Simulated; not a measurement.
Consider the substitution at a C–O bond: `C[O][SnH]([OH])[OH]` + `COB(N)O` → `COB(N)OC` + `[OH][SnH]([OH])[OH]`.

Isolated molecules relaxed with PBE0-D4/def2-TZVP; ΔE leaves out vibrations. CCSD(T)/CBS is the MP2 limit (def2-TZVPP, def2-QZVPP) plus CCSD(T) − MP2 in def2-TZVPP, frozen cores. Elements past krypton have def2 core potentials. For Sn outer-core shells are correlated without core-valence functions, which leaves a few kJ/mol of doubt a bond. Each species was taken in one conformer, which may not be the lowest.

```csv
level,ΔE (kJ/mol)
CCSD/def2-TZVPP,-3.4
CCSD/CBS(def2),-3.4
```

Q: What does CCSD(T)/CBS give? (Best estimate.)

A: the program gave: -3.0 kJ/mol. The listed levels differ from it by -0.4, -0.4 kJ/mol.

Largest T1 diagnostic among the species: 0.014.

Leaving LDA and LC-ωPBE aside and taking each functional with its dispersion term where it has one, the values, not all of them listed here, spread over 1.8 kJ/mol, from CAM-B3LYP-D4 to PBE-D4. At CCSD(T), def2-SVP lies +5.6 kJ/mol from the extrapolated value and def2-TZVPP +0.0 kJ/mol.

CCSD(T)/CBS has its own doubt, a few kJ/mol and more with outer-core shells, so smaller differences from it don't rank the levels.

Wall-clock times of runs on species here (8 to 14 atoms): PBE-D4/def2-TZVPP single point (4 runs), 1.6 to 1.9 s each; CCSD(T)/def2-TZVPP single point (4 runs), 94 s to 4.2 min each. They ran on 4 to 8 threads of various Arm Neoverse and Intel Xeon processors (where recorded). Some hosts were shared, so the times are rough. The program was a development build.
